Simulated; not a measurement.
Species: Am+. Configuration: [Rn] 5f7 7s1 (the NIST ground configuration).

Calculated with a radial shooting solver on a logarithmic mesh with Libxc functionals: scalar-relativistic Kohn-Sham, PBEsol, spin-polarised, spherical densities, point nucleus; open shells are filled with parallel spins first (spin-orbit coupling, left out, can overturn this in heavy ions).

Energy parts (eV):
| part | energy |
|---|---|
| total | -826768.32 |
| kinetic | 988013.42 |
| electron-nucleus | -2107172.50 |
| Hartree | 305818.26 |
| exchange-correlation | -13427.51 |

Orbitals (lengths in bohr, moments of r in powers of bohr; <r^-3> diverges for s and p1/2; r(90%) holds 90 % of the orbital's charge):
orbital  occ.  eigenvalue (eV)   <1/r>  r(90%)      <r>  <r^-3>
1s up       1        -125626.9   130.6  0.0241  0.01299       -
1s down     1        -125626.9   130.6  0.0241  0.01299       -
2s up       1        -23784.37   30.78  0.0853  0.05453       -
2s down     1        -23784.34   30.78  0.0853  0.05453       -
2p up       3        -19510.78   25.16  0.0840  0.05132   54550
2p down     3        -19510.75   25.16  0.0840  0.05132   54550
3s up       1        -6070.321   11.30   0.207   0.1408       -
3s down     1        -6069.609   11.30   0.207   0.1408       -
3p up       3        -4894.281   9.736   0.218   0.1459   13400
3p down     3        -4893.535   9.736   0.218   0.1459   13400
3d up       5        -3929.245   8.999   0.206   0.1329    1444
3d down     5        -3928.655   8.999   0.206   0.1329    1444
4s up       1        -1578.691   4.942   0.434   0.3039       -
4s down     1        -1578.201   4.941   0.434   0.3039       -
4p up       3        -1195.332   4.304   0.475   0.3289    3585
4p down     3        -1194.907   4.303   0.475   0.3289    3584
4d up       5        -828.7530   3.887   0.503   0.3407   354.3
4d down     5        -828.2842   3.887   0.503   0.3406   354.2
4f up       7        -446.5161   3.548   0.515   0.3339   80.30
4f down     7        -445.8045   3.548   0.515   0.3338   80.30
5s up       1        -359.7675   2.251   0.883   0.6264       -
5s down     1        -357.4529   2.258   0.881   0.6248       -
5p up       3        -239.6278   1.928    1.01   0.7077   877.4
5p down     3        -236.6114   1.936    1.00   0.7054   886.4
5d up       5        -118.4039   1.606    1.20   0.8261   71.31
5d down     5        -114.7158   1.614    1.20   0.8230   72.26
6s up       1         -58.4490  0.9572    1.96    1.381       -
6s down     1         -54.6863  0.9466    1.99    1.394       -
6p up       3         -30.1927  0.7462    2.51    1.732   135.7
6p down     3         -27.2485  0.7311    2.56    1.761   128.2
5f up       7         -10.0247   1.020    2.17    1.327   7.273
7s up       1          -9.5240  0.3432    5.24    3.636       -
7s down     0          -7.9366  0.3352    5.36    3.720       -
6d up       0          -7.3225  0.4291    4.61    2.973   4.242
5f down     0          -6.2986  0.9905    2.34    1.398   6.949
7p up       0          -5.3119  0.2495    7.22    4.968   13.29

The highest occupied level is 7s up at -9.524 eV. Spin moment in Bohr magnetons: 8.

The calculation behind this took 0.4 s of wall time on one thread (processor not recorded).
